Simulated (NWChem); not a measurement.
```csv
,SMILES,formula,geometry optimised at
A,[NH2][GeH]([F])[F],GeNH3F2,PBE0/def2-SVP
B,C#CCS,C3H4S,B3LYP/6-31G* (spherical d)
C,C=C(F)B(N)F,C2H4BF2N,PBE-D3(BJ)/def2-SVP
D,[SiH3][Zn][SeH],ZnSiH4Se,B3LYP/6-31G* (spherical d)
```

Q: Rank by dipole moment, lowest first, as NWChem gives it at B3LYP/def2-SVP. Flexible species stand in one conformer each, which need not be the lowest.

A: D (1.02 D), B (1.49 D), A (3.00 D), C (3.65 D)
